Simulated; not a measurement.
Rn5+, 81 electrons, occupied as [Hg] 6p1 (the NIST ground configuration). All-electron calculation, scalar-relativistic Kohn-Sham, PBE, spin-unpolarised, spherical densities, point nucleus. Program: a radial shooting solver on a logarithmic mesh with Libxc functionals.

Unscreened Slater integrals over Kohn-Sham orbitals (hartree).

integral      value
F0(6p,6p)   0.44376
F2(6p,6p)   0.24552
F0(6p,6s)   0.47738
G1(6p,6s)   0.30496
F0(6p,5d)   0.53427
F2(6p,5d)   0.18768
G1(6p,5d)  0.064142
G3(6p,5d)  0.059385
F0(6p,5p)   0.54935
F2(6p,5p)   0.15661
G0(6p,5p)  0.028253
G2(6p,5p)  0.039028
F0(6s,6s)   0.52508
F0(6s,5d)   0.61316
G2(6s,5d)   0.11975
F0(6s,5p)   0.63522
G1(6s,5p)  0.056129
F0(5d,5d)   0.84887
F2(5d,5d)   0.45017
F4(5d,5d)   0.30453
F0(5d,5p)   0.92572
F2(5d,5p)   0.47945
G1(5d,5p)   0.59235
G3(5d,5p)   0.37189
F0(5p,5p)    1.0339
F2(5p,5p)   0.55899

Derived for the open shells (J is the average intra-shell exchange parameter used in DFT+U). 6p: J = F2/5 = 0.04910 hartree.

Timing: the calculation behind this took 0.22 s of wall time on one thread (processor not recorded).
